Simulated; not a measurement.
C6H11CuS⁺, that is Cu(THT)(vinyl) with one electron fewer. The state is a doublet with charge 1. Geometry PBE-D4/def2-SVP, that of the neutral singlet; atoms count from 1.

```xyz
19

Cu    1.4757   -0.2021    0.4482
S     0.4040    1.3762   -0.7360
C    -1.0555    1.6758    0.3981
C    -2.2615    0.9868   -0.2530
C    -1.7403   -0.2309   -1.0263
C    -0.5716    0.2731   -1.8689
H    -1.1837    2.7692    0.5152
H    -0.7960    1.2379    1.3811
H    -3.0110    0.7065    0.5155
H    -2.7602    1.6873   -0.9569
H    -1.3725   -1.0063   -0.3195
H    -2.5249   -0.6916   -1.6618
H     0.1063   -0.5241   -2.2286
H    -0.9085    0.8824   -2.7328
C     2.3269   -1.5594    1.4381
C     3.6585   -1.6422    1.6663
H     1.7217   -2.3783    1.8853
H     4.3781   -0.8969    1.2793
H     4.1145   -2.4634    2.2569
```

Problem. Estimate the Mulliken populations from the PBE0/def2-TZVP orbitals of the program.

Solution. 
```
atom  charge (e)  spin (α − β)  d electrons
 Cu1        0.22          0.65         9.65
  S2        0.10         -0.02            –
  C3       -0.19         -0.01            –
  C4       -0.24          0.00            –
  C5       -0.23          0.00            –
  C6       -0.21          0.00            –
  H7        0.19          0.00            –
  H8        0.16          0.00            –
  H9        0.17          0.00            –
 H10        0.16          0.00            –
 H11        0.13          0.00            –
 H12        0.18          0.00            –
 H13        0.18          0.00            –
 H14        0.18          0.00            –
 C15       -0.04          0.33            –
 C16       -0.32         -0.07            –
 H17        0.19          0.04            –
 H18        0.18          0.02            –
 H19        0.20          0.06            –
```
Mulliken values and Mayer orders depend strongly on the basis.

Problem. Where does the spin sit?

Solution. Summed by element: Cu 0.65, S -0.02, C 0.25, H 0.12, of 1 unpaired in all. Largest on single atoms: Cu1 0.65, C15 0.33, C16 -0.07.

Problem. And the Mayer bond orders between bonded heavy atoms (over 0.3)?

Solution. Cu1–S2 0.83 (2.25 Å); Cu1–C15 0.80 (1.88 Å); S2–C3 0.87 (1.87 Å); S2–C6 0.90 (1.86 Å); C3–C4 1.01 (1.53 Å); C4–C5 0.97 (1.53 Å); C5–C6 0.98 (1.53 Å); C15–C16 2.01 (1.35 Å).
